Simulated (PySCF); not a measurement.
PySCF input (M06-2X/LANL2DZ):

```python
from pyscf import gto, dft

mol = gto.M(
    atom='''
    Hg   -0.00000000   -0.00000000   -1.87332600
    Hg    0.00000000    0.00000000    1.87332600
    ''',
    basis='lanl2dz',
    ecp='lanl2dz',
    charge=0,
    spin=0,
    verbose=4,
)

mf = dft.RKS(mol, xc='m062x')
mf.grids.level = 4
mf.conv_tol = 1e-9
mf.max_cycle = 100
mf.max_memory = 1500
mf.kernel()
if not mf.converged:
    mf = mf.newton()
    mf.kernel(mf.make_rdm1())
mf.dip_moment()
```

From the output:

```
initial guess = minao
damping factor = 0
level_shift factor = 0
DIIS = <class 'pyscf.scf.diis.CDIIS'>
diis_start_cycle = 1
diis_space = 8
diis_damp = 0
SCF conv_tol = 1e-09
SCF conv_tol_grad = None
SCF max_cycles = 100
direct_scf = True
direct_scf_tol = 1e-13
XC library pyscf.dft.libxc version 7.1.2
    S. Lehtola, C. Steigemann, M. J. T. Oliveira, and M. A. L. Marques,  SoftwareX 7, 1–5 (2018)
XC functionals = m062x
    Y. Zhao and D. G. Truhlar,  Theor. Chem. Acc. 120, 215 (2008)
    Y. Zhao and D. G. Truhlar,  Theor. Chem. Acc. 120, 215 (2008)
radial grids:
    Treutler-Ahlrichs [JCP 102, 346 (1995); DOI:10.1063/1.469408] (M4) radial grids

becke partition: Becke, JCP 88, 2547 (1988); DOI:10.1063/1.454033
pruning grids: <function nwchem_prune>
grids dens level: 4
symmetrized grids: False
atomic radii adjust function: <function treutler_atomic_radii_adjust>
small_rho_cutoff = 0
Set gradient conv threshold to 3.16228e-05
Initial guess from minao.
tot grids = 68912
init E= -78.7920523970726
  HOMO = -0.0901997041272665  LUMO = 0.0355193560940078  gap/eV = 3.42099
cycle= 1 E= -84.9869960571917  delta_E= -6.19  |g|= 1.07  |ddm|=  4.1
  HOMO = -0.319062154087473  LUMO = -0.0440172704106245  gap/eV = 7.48435
cycle= 2 E= -85.2515911930509  delta_E= -0.265  |g|= 0.387  |ddm|= 1.75
  HOMO = -0.24596592920252  LUMO = -0.0106577950748065  gap/eV = 6.40306
cycle= 3 E= -85.3024595797835  delta_E= -0.0509  |g|= 0.0187  |ddm|= 0.534
  HOMO = -0.243991653840562  LUMO = -0.0112359067792643  gap/eV = 6.33361
cycle= 4 E= -85.3025716012217  delta_E= -0.000112  |g|= 0.00917  |ddm|= 0.0354
  HOMO = -0.24345155881449  LUMO = -0.0103726096908012  gap/eV = 6.34240
cycle= 5 E= -85.3026231683367  delta_E= -5.16e-05  |g|= 0.000323  |ddm|= 0.0145
  HOMO = -0.243678775129601  LUMO = -0.010530028506381  gap/eV = 6.34430
cycle= 6 E= -85.3026232087331  delta_E= -4.04e-08  |g|= 5.83e-05  |ddm|= 0.000865
  HOMO = -0.243670061742592  LUMO = -0.0105318378842757  gap/eV = 6.34401
cycle= 7 E= -85.3026232111778  delta_E= -2.44e-09  |g|= 3.41e-06  |ddm|= 0.000234
  HOMO = -0.243670253554987  LUMO = -0.0105322473178221  gap/eV = 6.34401
cycle= 8 E= -85.3026232111871  delta_E= -9.28e-12  |g|= 2.7e-07  |ddm|= 1.31e-05
  HOMO = -0.243670285020213  LUMO = -0.0105322797204988  gap/eV = 6.34401
Extra cycle  E= -85.3026232111871  delta_E= 2.84e-14  |g|= 9.56e-08  |ddm|= 8.54e-07
converged SCF energy = -85.3026232111871
Dipole moment(X, Y, Z, Debye):  0.00000, -0.00000,  0.00000
```

The geometry given is a B3LYP-D3(BJ)/def2-TZVP minimum.
